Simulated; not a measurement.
The plutonium ion Pu12+, 82 electrons, occupied as [Hg] 6p2 (the NIST ground configuration).

Method: non-relativistic Kohn-Sham, LB94 model potential, spin-polarised, spherical densities, point nucleus; open shells are filled with parallel spins first (spin-orbit coupling, left out, can overturn this in heavy ions); relativity is left out, which matters for an element this heavy; computed with a radial shooting solver on a logarithmic mesh with Libxc functionals.

Energy parts (hartree):
part                   energy
kinetic            27017.4792
electron-nucleus  -63437.3255
Hartree             9887.7595
(The LB94 potential has no energy functional, so no total or exchange-correlation energy is given.)

Orbitals (lengths in bohr, moments of r in powers of bohr; <r^-3> diverges for s and p1/2; r(max) is where P^2 peaks; r(90%) holds 90 % of the orbital's charge):
orbital  occ.  eigenvalue (hartree)      <r^2>   r(max)  r(90%)  <r^-3>
1s up       1             -3876.915  0.0003450  0.01068  0.0285       -
1s down     1             -3876.915  0.0003450  0.01068  0.0285       -
2s up       1             -682.3943   0.005287  0.05772   0.103       -
2s down     1             -682.3914   0.005287  0.05772   0.103       -
2p up       3             -661.2535   0.003877  0.04465  0.0912   30210
2p down     3             -661.2485   0.003877  0.04465  0.0912   30210
3s up       1             -179.3391    0.03172   0.1558   0.243       -
3s down     1             -179.3359    0.03172   0.1558   0.243       -
3p up       3             -168.8746    0.02889   0.1459   0.235    6873
3p down     3             -168.8708    0.02889   0.1459   0.235    6873
3d up       5             -149.2458    0.02181   0.1135   0.211    1254
3d down     5             -149.2426    0.02181   0.1135   0.211    1254
4s up       1             -51.62794     0.1417   0.3393   0.504       -
4s down     1             -51.62495     0.1417   0.3393   0.504       -
4p up       3             -46.74224     0.1418   0.3357   0.508    1782
4p down     3             -46.73926     0.1418   0.3357   0.508    1781
4d up       5             -37.61065     0.1397   0.3228   0.514   300.6
4d down     5             -37.60800     0.1398   0.3228   0.514   300.5
4f up       7             -24.95026     0.1291   0.2717   0.512   78.87
4f down     7             -24.94754     0.1291   0.2717   0.512   78.86
5s up       1             -17.04589     0.5743   0.6885    1.01       -
5s down     1             -17.04212     0.5760   0.6888    1.01       -
5p up       3             -15.09770     0.6176   0.7072    1.05   457.4
5p down     3             -15.09733     0.6198   0.7077    1.05   455.7
5d down     5             -11.65096     0.7342   0.7525    1.16   66.85
5d up       5             -11.64300     0.7308   0.7514    1.15   67.27
6s down     1              -7.65295      2.060    1.336    1.89       -
6s up       1              -7.63821      2.088    1.343    1.90       -
6p down     0              -6.90594      2.301    1.408    2.00   135.9
6p up       2              -6.90236      2.335    1.417    2.01   131.6

The highest occupied level is 6p up at -187.82 eV. The configuration is held as typed, so some empty levels lie below it. The density falls to 0.001 e/bohr^3 at r = 2.67 bohr. For comparison, the ionisation energy in NIST's Atomic Spectra Database is 200 eV (theoretical). In exact Kohn-Sham theory the highest level is minus the ionisation energy; the functional's error, spin-orbit coupling or QED terms that a run lacks, the filling of open shells and the uncertainty of a tabulated value can all part the two.

Timing: the run behind this needed 0.49 s of wall time on one thread (processor not recorded).
